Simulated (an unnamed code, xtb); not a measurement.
## C5H8O2: 9 structures ranked

9 gas-phase structures of C5H8O2, from a drawn sample of its isomers (lower ones may exist). Each was relaxed with GFN2-xTB; where two conformers were screened, the lower at r2SCAN-D4/def2-SVP is listed:

A. `C=COCC(C)=O`, a singlet
B. `C=CCCC(=O)O`, a singlet
C. `CC(=O)CC(C)=O`, a singlet
D. `O=C1CCCCO1`, a singlet
E. `CC(C)C(=O)C=O`, a singlet
F. `O=C[C@@H]1CCCO1`, a singlet
G. `C/C=C/C(=O)OC`, a singlet
H. `C=CC(=O)OCC`, a singlet
I. `CC(=O)/C=C\CO`, a singlet

Which do you expect lowest at r2SCAN-D4/def2-SVP, and how would the others follow?

Calculated order at r2SCAN-D4/def2-SVP: D (0.0), C (8.8), B (10.4), G (13.0), H (14.9), E (22.1), F (26.0), I (28.2), A (35.2) kcal/mol.

Energies above the lowest of each column, in kcal/mol; the last columns are at B3LYP/def2-SVP geometries and were run for some of them only (a dash: not run or not comparable):

```json
{"structure": "D", "GFN2-xTB": "0.0", "HF/STO-3G": "0.0", "r2SCAN-D4/def2-SVP": "0.0", "B3LYP/def2-SVP": "0.0", "CCSD(T)/def2-SVP + ΔMP2/def2-TZVPP": "0.0"}
{"structure": "C", "GFN2-xTB": "20.8", "HF/STO-3G": "32.5", "r2SCAN-D4/def2-SVP": "8.8", "B3LYP/def2-SVP": "6.4", "CCSD(T)/def2-SVP + ΔMP2/def2-TZVPP": "6.4"}
{"structure": "B", "GFN2-xTB": "24.0", "HF/STO-3G": "44.7", "r2SCAN-D4/def2-SVP": "10.4", "B3LYP/def2-SVP": "6.8", "CCSD(T)/def2-SVP + ΔMP2/def2-TZVPP": "4.9"}
{"structure": "G", "GFN2-xTB": "21.3", "HF/STO-3G": "37.9", "r2SCAN-D4/def2-SVP": "13.0", "B3LYP/def2-SVP": "9.1", "CCSD(T)/def2-SVP + ΔMP2/def2-TZVPP": "11.2"}
{"structure": "H", "GFN2-xTB": "24.9", "HF/STO-3G": "40.4", "r2SCAN-D4/def2-SVP": "14.9", "B3LYP/def2-SVP": "10.9", "CCSD(T)/def2-SVP + ΔMP2/def2-TZVPP": "12.0"}
{"structure": "E", "GFN2-xTB": "39.6", "HF/STO-3G": "38.3", "r2SCAN-D4/def2-SVP": "22.1", "B3LYP/def2-SVP": "18.0", "CCSD(T)/def2-SVP + ΔMP2/def2-TZVPP": "16.4"}
{"structure": "F", "GFN2-xTB": "24.4", "HF/STO-3G": "14.0", "r2SCAN-D4/def2-SVP": "26.0", "B3LYP/def2-SVP": "–", "CCSD(T)/def2-SVP + ΔMP2/def2-TZVPP": "–"}
{"structure": "I", "GFN2-xTB": "39.6", "HF/STO-3G": "55.7", "r2SCAN-D4/def2-SVP": "28.2", "B3LYP/def2-SVP": "–", "CCSD(T)/def2-SVP + ΔMP2/def2-TZVPP": "–"}
{"structure": "A", "GFN2-xTB": "40.2", "HF/STO-3G": "55.2", "r2SCAN-D4/def2-SVP": "35.2", "B3LYP/def2-SVP": "–", "CCSD(T)/def2-SVP + ΔMP2/def2-TZVPP": "–"}
```

Every level run on D puts it lowest or level with the lowest. CCSD(T)/def2-SVP + ΔMP2/def2-TZVPP orders those it was run on as D (0.0), B (4.9), C (6.4), G (11.2), H (12.0), E (16.4) kcal/mol. Less than 1 kcal/mol parts G and H, so the order within that pair means little. Some further structures that were screened fall inside this span and aren't listed. Flexible structures stand in one conformer each, not always the lowest. Frequencies (GFN2-xTB) were run for B, C, D, E, G, H alone. The ΔMP2 step shifts differences by up to 3.4 kcal/mol, which makes them less sure. ΔMP2 is the change of the MP2 energy from the smaller to the larger basis.

Over these structures GFN2-xTB departs from r2SCAN-D4/def2-SVP by 4.9 kcal/mol on average once a common shift is removed. The r2SCAN-D4/def2-SVP energy: about 1.7 s on a shared host (unnamed code).

Hardware used for the timed runs behind this: 4 threads of Arm Neoverse V1. The machines were shared, and the unnamed code was a development build.
